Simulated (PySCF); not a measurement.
Simulated absorption spectrum

C4H7F3O2.
SMILES: `C[C@@](F)(OC(F)F)OC`

Level of theory: PySCF, TDDFT CAM-B3LYP/def2-SVPD, vertical, gas phase, core orbitals frozen in the response. Isolated species at its PBE0-D3(BJ)/def2-SVP geometry (one conformer only). Torsions of this conformer, `[CH3:1][O:2][C@:3]([CH3:4])([F:5])[O:6][CH:7]([F:8])[F:9]`: C1–O2–C3–C4 -179°, O2–C3–O6–C7 170°, C3–O6–C7–F8 -154°.

Broadening: Gaussians 0.25 eV wide at half height, area fixed by f = 4.319×10⁻⁹ ∫ε dν̃. The width is an assumption, not a result. The curve ends short of the highest state used, and states not computed would add to its high-energy end.

```
λ (nm)  ε (L mol⁻¹ cm⁻¹)
 130.2              1213
 130.9              1044
 131.5              1207
 132.2              1607
 132.9              1932
 133.5              1951
 134.2              1636
 134.8              1198
 135.5               693
 136.2               332
 136.8               153
 137.5                56
 138.1                32
 138.8                48
 139.5               111
 140.1               213
 140.8               386
 141.4               559
 142.1               736
 142.8               820
 143.4               792
 144.1               657
 144.8               468
 145.4               311
 146.1               169
 146.7                90
 147.4                38
 148.1                14
 148.7                 5
 149.4                 2
```

Question: Where are the band maxima, and which computed states make them?

Answer: 143 nm (8.68 eV), ε about 820, made up of S1 (100%); 133 nm (9.31 eV), ε about 2000, made up of S2 (100%) (ε in L mol⁻¹ cm⁻¹; maxima over ε = 5, shares over 10%). At its high-energy end, 9.52 eV, the curve is still rising (ε about 1200, from S2 and S3). The states used: S1 8.68 eV (f 0.0076); S2 9.30 eV (f 0.018); S3 9.65 eV (f 0.018); S4 9.76 eV (f 0.0048); S5 9.91 eV (f 0.0020); S6 10.12 eV (f 0.032).

Question: What would ε be at 9.31 eV, the highest of these maxima, with half the width (0.125 eV)?

Answer: About 3910 L mol⁻¹ cm⁻¹ against 1980, a factor of about 1.98; a lone state at its own centre would give exactly 2.

Question: Coming from long wavelengths, where does ε first pass 100 L mol⁻¹ cm⁻¹?

Answer: At about 147 nm (8.46 eV), 0.22 eV below S1.

Without π bonds the low states are Rydberg-like; a valence basis with one diffuse set may place them up to an eV too high.

Timing: the TDDFT CAM-B3LYP/def2-SVPD run behind this (16 atoms in its input) took 80 s of wall time on one thread of Intel Xeon Platinum 8488C, with a peak memory of 1.2 GiB. The host was shared, so the time is rough.
